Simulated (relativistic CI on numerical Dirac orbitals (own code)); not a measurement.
# Calculated levels, Cf95+

Calculated at this level of theory: Dirac-Coulomb-Breit CI, separate exchange-only KLI orbitals for each configuration, a model potential for QED, unscaled Slater integrals (own radial code, finite nucleus).

CI space (outside the closed core 1s2): 2s, 2p, 3s, 3p, 3d, 4s, 4p, 4d, 4f, 5s, 5p, 5d, 5f, 5g. Levels of other configurations are missing.

The lowest level is 2s 2S_1/2, with 100 % of that term; Hund's rules for 2s give 2S with J = 1/2, in agreement.

```tsv
No.	Configuration	Term	J	E (Ry)	%	Landé g	jj configuration (%)
1	2s	2S	1/2	0.00	100	1.902	2s (100)
2	2p	2P°	1/2	23.14	100	0.565	2p1/2 (100)
3	2p	2P°	3/2	444.22	100	1.266	2p3/2 (100)
4	3s	2S	1/2	1624.00	100	1.959	3s (100)
5	3p	2P°	1/2	1629.83	100	0.623	3p1/2 (100)
6	3p	2P°	3/2	1755.81	100	1.303	3p3/2 (100)
7	3d	2D	3/2	1756.51	100	0.769	3d3/2 (100)
8	3d	2D	5/2	1787.08	100	1.172	3d5/2 (100)
9	4s	2S	1/2	2170.77	100	1.979	4s (100)
10	4p	2P°	1/2	2173.04	100	0.642	4p1/2 (100)
11	4p	2P°	3/2	2225.45	100	1.317	4p3/2 (100)
12	4d	2D	3/2	2225.77	100	0.782	4d3/2 (100)
13	4f	2F°	5/2	2238.78	100	0.841	4f5/2 (100)
14	4d	2D	5/2	2238.80	100	1.184	4d5/2 (100)
15	4f	2F°	7/2	2244.93	100	1.127	4f7/2 (100)
16	5s	2S	1/2	2415.52	100	1.987	5s (100)
17	5p	2P°	1/2	2416.63	100	0.651	5p1/2 (100)
18	5p	2P°	3/2	2443.09	100	1.323	5p3/2 (100)
19	5d	2D	3/2	2443.25	100	0.789	5d3/2 (100)
20	5f	2F°	5/2	2449.93	100	0.847	5f5/2 (100)
21	5d	2D	5/2	2449.93	100	1.190	5d5/2 (100)
22	5g	2G	7/2	2453.08	100	0.879	5g7/2 (100)
23	5f	2F°	7/2	2453.09	100	1.133	5f7/2 (100)
24	5g	2G	9/2	2454.94	100	1.101	5g9/2 (100)
```

Energies count from the lowest computed level; ° marks odd parity. Filled j subshells are mostly left out of the jj labels.

The mean weight of the leading LS term, summed over parents, in these 24 levels is 100 %, and that of the leading jj configuration (from the same eigenvectors) 100 %.

At this charge energies of transitions that change n are usually good to better than 1 %, and those within a shell (Δn = 0) to a few per cent.

Cost: the calculation behind this needed 0.6 s of wall time on one thread (processor not recorded).
